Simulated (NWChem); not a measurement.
System: C2H9AlO; SMILES of its parts CO.[CH3][AlH2]

Input file for NWChem:

```
start job
memory heap 200 mb stack 900 mb global 1100 mb
geometry units angstroms noautoz
  Al     0.654524    -0.779944    -0.198916
  H      0.992549    -0.318211    -1.705571
  H      1.913446    -1.016351     0.777986
  C     -1.002942    -1.806933     0.089981
  H     -1.259869    -1.904703     1.158062
  H     -0.891183    -2.831920    -0.305505
  H     -1.876900    -1.372825    -0.425896
  C     -0.493896     2.033343    -0.122081
  O      0.231469     1.031422     0.582395
  H     -0.804188     2.831043     0.568081
  H     -1.387986     1.548381    -0.532699
  H      0.100799     2.448020    -0.950114
  H      1.003941     1.399018     1.030615
end
basis spherical
  * library 3-21g
end
dft
  xc pbe0
  iterations 150
  mulliken
end
task dft energy
```

Structure relaxed at the PBE0/def2-SVP level.

Problem. Predict the main results of this run. (PBE0/3-21G.) Quantities: basis functions; energy (Ha); highest occupied level (eV); orbital gap (eV); dipole (D).

Solution. 
- number of basis functions = 58
- energy (Ha) = -396.79
- highest occupied level (eV) = -6.94
- orbital gap (eV) = 7.63
- dipole (D) = 5.20
